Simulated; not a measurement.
A set of 12 reactions (redistribution), with CCSD(T)/CBS values in kJ/mol:

```csv
reaction,ΔE
`N[SiH2][InH2]` + `[SiH3]C1O[SiH2]O1` → `[SiH3][SiH2][InH2]` + `NC1O[SiH2]O1`,14.8
`CO[Si](F)(F)S` + `O[SiH](F)[SiH3]` → `F[Si](F)(F)S` + `CO[SiH](O)[SiH3]`,7.0
`[SiH3]BCS[SiH3]` + `[OH][GeH2][O][SiH3]` → `[SiH3][O][GeH2][SiH3]` + `OBCS[SiH3]`,-134.5
`C1O[AsH][SiH2]1` + `O[B]([AlH2])CCl` → `O[SiH]1CO[AsH]1` + `[AlH2][BH]CCl`,61.6
`[NH2][Sn][OH]` + `[OH][Hf]([F])([Cl])[Br]` → `[NH2][Sn][Br]` + `[OH][Hf]([OH])([F])[Cl]`,-61.5
`[SiH3]BCS[SiH3]` + `C=[N][AlH][SiH3]` → `[SiH3][BH][AlH][SiH3]` + `C=NCS[SiH3]`,149.1
`N[Si@H](F)N[Si@H](N)F` + `BC` → `B[SiH](N)F` + `CN[SiH](N)F`,197.7
`COB(S)Cl` + `BCCBr` → `COB(S)Br` + `BCCCl`,17.7
`[F][Ge]([Cl])([Cl])[Cl]` + `N#[C][Sn]([F])([Cl])[Cl]` → `N#[C][Ge]([Cl])([Cl])[Cl]` + `[F][Sn]([F])([Cl])[Cl]`,14.1
`C[O][W](=[NH])(=[NH])[O]C` + `FB(S)Cl` → `C[O][W](=[NH])(=[NH])[Cl]` + `COB(F)S`,-86.4
`[F][In]([Cl])[O][SiH3]` + `[CH3][GeH2][SH]` → `[F][In]([SH])[O][SiH3]` + `[CH3][GeH2][Cl]`,-18.7
`N[SiH2][InH2]` + `O=C[SiH](F)[SiH3]` → `N[SiH2][SiH](F)[SiH3]` + `O=[CH][InH2]`,40.8
```

Isolated molecules relaxed with PBE0-D4/def2-TZVP; ΔE leaves out vibrations. CCSD(T)/CBS is the MP2 limit (def2-TZVPP, def2-QZVPP) plus CCSD(T) − MP2 in def2-TZVPP, frozen cores. This one scheme is used for every species. Functionals use def2-TZVPP. def2 core potentials past Kr. For As, Br, Ge, Hf, In, Sn, W outer-core shells are correlated without core-valence functions, which leaves a few kJ/mol of doubt a bond. Scalar relativity is left out up to krypton. Each species was taken in one conformer, which may not be the lowest. Close contacts that the SMILES don't draw, and that count in the energies: Cl···Al 2.60 Å in `O[B]([AlH2])CCl`; Cl···B 2.18 Å in `[AlH2][BH]CCl`.

(1) Give the mean, mean absolute and largest difference (level minus CCSD(T)/CBS, kJ/mol) for: PBE-D4, r2SCAN-D4, ωB97X-V, ωB97M-V, B2PLYP, r2SCAN, PBE0, MP2/def2-TZVPP, SCS-MP2/def2-TZVPP, CCSD/def2-TZVPP, CCSD(T)/def2-TZVPP, MP2/def2-QZVPP, SCS-MP2/def2-QZVPP, HF/CBS(def2). (Best estimate.)

The largest T1 diagnostic in the set is 0.019, for `C[O][W](=[NH])(=[NH])[Cl]` (customary mark 0.02).

CCSD(T)/CBS is a level of theory with its own doubt, and the functionals carry their triple-zeta basis error, so these figures describe this set and don't rank the functionals.

Results:

(1) The calculation gave: 
```json
{"level": "PBE-D4", "mean": "-4.2", "mean absolute": "7.2", "largest": "-20.8"}
{"level": "r2SCAN-D4", "mean": "-0.8", "mean absolute": "3.6", "largest": "-12.9"}
{"level": "ωB97X-V", "mean": "0.1", "mean absolute": "2.9", "largest": "6.2"}
{"level": "ωB97M-V", "mean": "1.7", "mean absolute": "3.1", "largest": "5.2"}
{"level": "B2PLYP", "mean": "0.0", "mean absolute": "2.0", "largest": "6.7"}
{"level": "r2SCAN", "mean": "-1.0", "mean absolute": "3.4", "largest": "-13.0"}
{"level": "PBE0", "mean": "-3.7", "mean absolute": "5.2", "largest": "-18.7"}
{"level": "MP2/def2-TZVPP", "mean": "1.6", "mean absolute": "3.8", "largest": "9.0"}
{"level": "SCS-MP2/def2-TZVPP", "mean": "1.4", "mean absolute": "2.9", "largest": "6.2"}
{"level": "CCSD/def2-TZVPP", "mean": "0.6", "mean absolute": "1.6", "largest": "5.7"}
{"level": "CCSD(T)/def2-TZVPP", "mean": "0.3", "mean absolute": "2.3", "largest": "4.8"}
{"level": "MP2/def2-QZVPP", "mean": "1.4", "mean absolute": "4.1", "largest": "9.8"}
{"level": "SCS-MP2/def2-QZVPP", "mean": "1.4", "mean absolute": "3.2", "largest": "9.5"}
{"level": "HF/CBS(def2)", "mean": "1.6", "mean absolute": "5.2", "largest": "-9.2"}
```

Wall times of runs on species here (5 to 15 atoms): PBE-D4/def2-TZVPP single point (46 runs), 0.95 to 7.5 s each on 2 to 4 threads, plus one NVIDIA H100 GPU for 3 of the runs; r2SCAN-D4/def2-TZVPP single point (46 runs), 1.6 to 18 s each on 2 to 4 threads, plus one NVIDIA H100 GPU for 3 of the runs; B97M-V/def2-TZVPP single point (32 runs), 2.6 to 21 s each on 2 to 4 threads, plus one NVIDIA H100 GPU for 2 of the runs; CCSD(T)/def2-QZVPP single point (5 runs), 6.5 to 24 s each on one NVIDIA H100 GPU, with 2 threads; PBE0-D4/def2-TZVP relaxation (46 runs), 8.5 s to 7.6 min each on 2 to 4 threads, plus one NVIDIA H100 GPU for 5 of the runs; PBE0-D4/def2-TZVP vibrational analysis (31 runs), 26 s to 5.4 min each on 2 to 4 threads, plus one NVIDIA H100 GPU for one of the runs. They ran on various AMD EPYC, Arm Neoverse and Intel Xeon processors (where recorded). Some hosts and some GPUs were shared, and the program was a development build.
